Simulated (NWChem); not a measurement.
|  | SMILES | formula | geometry optimised at |
|---|---|---|---|
| A | S[Si]S | SiH2S2, singlet | PBE0/def2-SVP |
| B | N[Si]O | SiNH3O, singlet | PBE0/def2-SVP |
| C | O[SiH3] | SiH4O | PBE0/def2-SVP |
| D | S(F)(F)(F)F | SF4 | PBE0/def2-SVP |

Task: Rank by solvation free energy in water, lowest first, as NWChem gives it at PBE0/def2-SVP with SMD on gas-phase geometries. Flexible species stand in one conformer each, which need not be the lowest.

Result: B (-7.5 kcal/mol), C (-3.0 kcal/mol), A (-2.4 kcal/mol), D (1.2 kcal/mol)
